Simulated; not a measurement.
Consider the formal exchange of groups at the Si–Se bond: `O[SiH](F)[SeH]` + `CC(=N)C(N)F` → `N[C@@H](F)[Si@@H](O)F` + `CC(=N)[SeH]`.

Gas-phase electronic energies from the program, PBE0-D4/def2-TZVP geometries. CBS: MP2 limit from def2 TZ/QZ plus the TZ coupled-cluster correction, frozen cores. DFT in def2-TZVPP. B3LYP here is the variant with VWN-RPA as its local correlation; programs differ in this. For Se outer-core shells are correlated without core-valence functions, which leaves a few kJ/mol of doubt a bond. Scalar relativity is left out up to krypton. Each species was taken in one conformer, which may not be the lowest.

(1) Is it downhill or uphill in electronic energy at CCSD(T)/CBS, and by how much? (An estimate is asked.)

(2) What do these levels give: PBE-D4, PBE0-D4, B2PLYP, B3LYP, HF/def2-TZVPP, CCSD(T)/def2-TZVPP? (An estimate is asked.)

Largest T1 diagnostic among the species: 0.012.

## Answers

(1) The calculation gave: Uphill: ΔE = +0.99 eV.

(2) Computed: PBE-D4 0.84, PBE0-D4 0.97, B2PLYP 0.91, B3LYP 0.88, HF/def2-TZVPP 1.10, CCSD(T)/def2-TZVPP 0.97 eV.

In def2-TZVPP, CCSD(T) changes the Hartree–Fock value by −0.13 eV (the triples alone add −0.03 eV) and MP2 changes it by −0.14 eV. From PBE to PBE0 (25 % exact exchange), in def2-TZVPP and without D4, ΔE moves by +0.12 eV.

Wall-clock times of runs on species here (7 to 13 atoms): PBE-D4/def2-TZVPP single point (4 runs), 1.6 to 3.2 s each; CCSD(T)/def2-TZVPP single point (4 runs), 29 s to 6.7 min each. They ran on 2 to 4 threads of various Arm Neoverse and Intel Xeon processors. The hosts were shared with other jobs. The program was a development build.
